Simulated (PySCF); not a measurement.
TcMe(H2O)O3, CH5O4Tc (singlet state).
Bonds: Tc1–C2, Tc1–O6, Tc1–O9, Tc1–O10, Tc1–O11. Hydrogens: H3, H4, H5 on C2; H7, H8 on O6.

Computed with PBE0-D3(BJ)/def2-SVP geometry optimisation, gas phase, def2 core potentials past Kr in PySCF.

List the bond lengths and angles at this level.

```csv
bond,length (Å)
Tc1–C2,2.061
Tc1–O6,2.629
"Tc1–O9, Tc1–O10, Tc1–O11",1.671
"C2–H3, C2–H4, C2–H5",1.099
"O6–H7, O6–H8",0.966
```

Bonds in one row agree within 0.01 Å and their mean is given. A selection of angles:
```csv
angle,degrees
C2–Tc1–O6,177.0
C2–Tc1–O9,101.4
O6–Tc1–O9,77.0
O6–Tc1–O10,81.8
O9–Tc1–O10,116.2
Tc1–C2–H3,108.6
Tc1–C2–H5,108.5
H3–C2–H4,110.3
Tc1–O6–H7,101.5
H7–O6–H8,104.5
```

O6 (oxygen bonded to Tc and 2 H) is pyramidal (angles 104.5°, 101.6° and 101.5°, sum 307.6°, 0.51 Å off the plane of its three neighbours). The O–Tc distances run from 1.666 Å (Tc1–O10) to 2.629 Å (Tc1–O6), a spread of 0.963 Å. Tc1 (technetium bonded to C and 4 O) is trigonal bipyramidal (τ5 = (β − α)/60° = 1.01 from the two widest angles, 177.0° and 116.5° (0 for a square pyramid, 1 for a trigonal bipyramid)).

No frequency check.

Timing: the PBE0-D3(BJ)/def2-SVP geometry optimisation behind this (11 atoms in its input) took 2.6 min (wall time) on one thread of Arm Neoverse V1, with a peak memory of 0.48 GiB. The host was shared, so the time is rough.
